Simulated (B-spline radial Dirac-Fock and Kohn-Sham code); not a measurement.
**Dipole and non-dipole photoemission parameters of Db 5f5/2**

System: the free dubnium atom, configuration [Rn] 5f14 6d3 7s2 (predicted ground configuration); threshold 32.53 eV (orbital energy of the model). Model: Dirac-Hartree-Slater photoionisation with a Latter tail; cross sections with all multipoles, angular parameters from the dipole term and its interference with E2. Program: an atomic code on a B-spline grid.

For linearly polarised light dσ/dΩ = σ/(4π) [1 + β P₂(cos θ) + (δ + γ cos²θ) sin θ cos φ], with θ from the polarisation vector and φ the angle between the beam and the projection of the electron momentum on the plane normal to the polarisation.

```
hν (eV)  σ (kb)       β       γ       δ
     62    2320   1.048   0.006   0.004
   86.5    6700   0.370  -0.003   0.008
    100    9270   0.301  -0.005   0.008
    127   10300   0.348  -0.009   0.006
    162    5220   0.570  -0.024   0.001
    200    1500   0.945  -0.081  -0.005
    218     767   1.186  -0.147  -0.005
    316    56.1  -0.858  -0.671   0.243
    352    97.6  -0.862  -0.165   0.138
    400     156  -0.441   0.017   0.071
    419     174  -0.314   0.042   0.056
    482     213  -0.009   0.071   0.027
    527     225   0.141   0.070   0.016
    677     214   0.461   0.036   0.000
    717     205   0.520   0.026  -0.002
    735     200   0.544   0.022  -0.002
    740     199   0.550   0.021  -0.002
    800     184   0.622   0.007  -0.002
   1000     136   0.794  -0.023   0.003
   1120     113   0.866  -0.031   0.008
 1253.6    91.6   0.928  -0.030   0.014
   1980    33.4   1.096   0.063   0.046
   2020    31.7   1.100   0.070   0.048
   2990       ?       ?       ?       ?
   3010    10.9   1.145   0.292   0.087
   5340    1.88   1.095   0.793   0.166
   6000    1.27   1.073   0.917   0.188
   6070    1.22   1.071   0.930   0.190
 8047.8   0.459   1.003   1.248   0.252
```

Question: Give the values at 2990 eV.

Answer: σ = 11.1 kb, β = 1.145, γ = 0.287, δ = 0.086.

Values without a named source are computed, but for edge energies of neutral atoms, which are taken from tables.
